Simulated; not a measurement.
Problem. The mean radii <r> (bohr) of the occupied orbitals of an atom or ion are listed with their occupations. All-electron calculation, Dirac Kohn-Sham, PBE, spin-unpolarised, spherical densities, finite nucleus; Fermi nuclear charge, rms radius of each element as measured or else 0.836 A^(1/3) + 0.57 fm. Program: a radial shooting solver on a logarithmic mesh with Libxc functionals.

| orbital | occ. | <r> |
|---|---|---|
| 1s1/2 | 2 | 0.01181 |
| 2s1/2 | 2 | 0.04866 |
| 2p1/2 | 2 | 0.03877 |
| 2p3/2 | 4 | 0.05031 |
| 3s1/2 | 2 | 0.1274 |
| 3p1/2 | 2 | 0.1188 |
| 3p3/2 | 4 | 0.1394 |
| 3d3/2 | 4 | 0.1196 |
| 3d5/2 | 6 | 0.1255 |
| 4s1/2 | 2 | 0.2746 |
| 4p1/2 | 2 | 0.2712 |
| 4p3/2 | 4 | 0.3103 |
| 4d3/2 | 4 | 0.3037 |
| 4d5/2 | 6 | 0.3148 |
| 4f5/2 | 6 | 0.2970 |
| 4f7/2 | 8 | 0.3023 |
| 5s1/2 | 2 | 0.5568 |
| 5p1/2 | 2 | 0.5726 |
| 5p3/2 | 4 | 0.6547 |
| 5d3/2 | 4 | 0.7142 |
| 5d5/2 | 6 | 0.7422 |
| 6s1/2 | 2 | 1.233 |
| 6p1/2 | 2 | 1.376 |
| 6p3/2 | 4 | 1.676 |
| 5f5/2 | 6 | 1.070 |
| 5f7/2 | 7 | 1.120 |
| 7s1/2 | 2 | 3.812 |

Name the element and its charge. Open shells, if any, fill j = l - 1/2 first.

Solution. Z = 101, mendelevium, charge 0: Md in [Rn] 5f13 7s2. The 1s radius gives Z: for a bare nucleus <r> = (2 gamma + 1)/(2Z) with gamma = sqrt(1 - (Z/c)^2), 0.01164 bohr for Z = 101, and screening makes it slightly larger (0.01181 here). The occupations add up to 101, and the charge is Z minus that.

Run time: the run behind this took 0.28 s of wall time on one thread (processor not recorded).
